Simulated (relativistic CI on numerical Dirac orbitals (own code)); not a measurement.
# Energy levels of Fl CXI

These numbers are calculated, not measured: Dirac-Coulomb-Breit CI, KLI orbitals optimised for each configuration, model QED (radiative potential, 1s self-energy scaled to tabulated hydrogen-like ionisation energies up to Z = 110 and extrapolated), unscaled Slater integrals (own radial code, finite nucleus).

Configuration list (outside the closed core 1s2): 2s², 2s2p, 2p², 2p3s, 2s3s, 2p3p, 2s3p, 2s3d, 2s4s, 2s4p, 2s4d, 2s4f, 3s², 3s3p, 3p². Levels of other configurations are missing.

```
No.  Configuration  Term  J   E (eV)    %  Landé g  Lifetime (s)
  1            2s²    ¹S  0      0.0   98                       
  2           2s2p   ³P°  0    259.2  100                       
  3           2s2p   ³P°  1    295.7   67    1.187      2.54e-10
  4            2p²    ³P  0    800.4   66               8.86e-12
  5           2s2p   ³P°  2  13042.7  100    1.394      1.21e-13
  6           2s2p   ¹P°  1  13218.4   67    1.085      6.26e-16
  7            2p²    ³P  1  13463.2  100    1.423      8.30e-16
  8            2p²    ¹D  2  13470.0   66    1.061      8.53e-16
  9            2p²    ³P  2  26318.7   66    1.240      4.20e-16
 10            2p²    ¹S  0  26447.9   67               4.03e-16
 11           2s3s    ³S  1  33410.5  100    1.895      3.02e-16
 12           2s3s    ¹S  0  33498.0   98               3.70e-16
 13           2s3p   ³P°  1  33526.7   65    1.227      2.25e-16
 14           2s3p   ³P°  0  33541.0  100               1.93e-14
 15           2p3s   ³P°  0  33727.9  100               3.85e-16
 16           2p3s   ³P°  1  33731.1   65    1.228      3.28e-16
 17           2p3p    ³D  1  33759.4   74    0.560      1.47e-16
 18           2p3p    ³P  0  33912.3   66               1.40e-16
 19           2s3p   ³P°  2  37334.1  100    1.432      3.98e-15
 20           2s3p   ¹P°  1  37350.8   67    1.152      4.47e-16
 21           2s3d    ³D  2  37382.8   62    1.035      7.60e-17
 22           2s3d    ³D  1  37383.9  100    0.487      8.06e-17
 23           2p3p    ³D  2  37617.1   50    1.097      7.77e-16
 24           2p3p    ³P  1  37621.1   50    1.484      6.12e-16
 25           2s3d    ³D  3  38147.2  100    1.277      1.03e-16
 26           2s3d    ¹D  2  38173.0   62    1.045      1.00e-16
 27           2s4s    ³S  1  44447.5  100    1.910      4.91e-16
 28           2s4s    ¹S  0  44478.9  100               5.14e-16
 29           2s4p   ³P°  1  44491.2   67    1.242      3.55e-16
 30           2s4p   ³P°  0  44495.2  100               9.16e-16
```

Energies count from the lowest computed level; ° marks odd parity; lifetimes are radiative, by E1, M1, E2, M2 decay to levels of this space only; some are left blank where a channel outside the calculation adds to the decay or the decay crosses a small, uncertain gap.

The mean weight of the leading LS term, summed over parents, in these 30 levels is 81 %, and that of the leading jj configuration (from the same eigenvectors) 99 %, so jj coupling describes them better and the LS labels are nominal.

At this charge energies of transitions that change n are usually good to better than 1 %, and those within a shell (Δn = 0) to a few per cent.

LS names give the leading component of a level, which can be under half, so a name can repeat, a term be missing and a line seem to break the LS rules.

Time and hardware: the calculation behind this needed 0.46 s of wall time on one thread (processor not recorded).
